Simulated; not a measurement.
System: C5H12O, charge 0, multiplicity 1. SMILES: CCC[C@H](C)O
Geometry: optimised at B3LYP-D3(BJ)/def2-TZVP.

Quantity: vertical ionisation energy (to the doublet state of charge +1; each state is the SCF solution reached for its spin), in eV. Cores are frozen in the correlated levels unless marked. UHF or UKS for open shells. Spin-orbit coupling is left out. No relativistic terms. 

| level | program | vertical ionisation energy (eV) |
|---|---|---|
| SVWN5/def2-TZVPD | unnamed code | 9.60 |
| PBE/def2-TZVPD | unnamed code | 9.47 |
| r2SCAN/def2-TZVPD | unnamed code | ___ |
| B3LYP/def2-TZVPD | unnamed code | ___ |
| BHLYP/def2-TZVPD | unnamed code | ___ |
| CAM-B3LYP/def2-TZVPD | unnamed code | 10.23 |
| wB97M-V/def2-TZVPD | unnamed code | 10.23 |
| B2PLYP/def2-TZVPD | unnamed code | 10.25 |
| CCSD/aug-cc-pVTZ | unnamed code | 10.40 |

Q: What belongs in the gaps?

A: 
- r2SCAN/def2-TZVPD, vertical ionisation energy (eV): 9.65
- B3LYP/def2-TZVPD, vertical ionisation energy (eV): 9.97
- BHLYP/def2-TZVPD, vertical ionisation energy (eV): 10.17
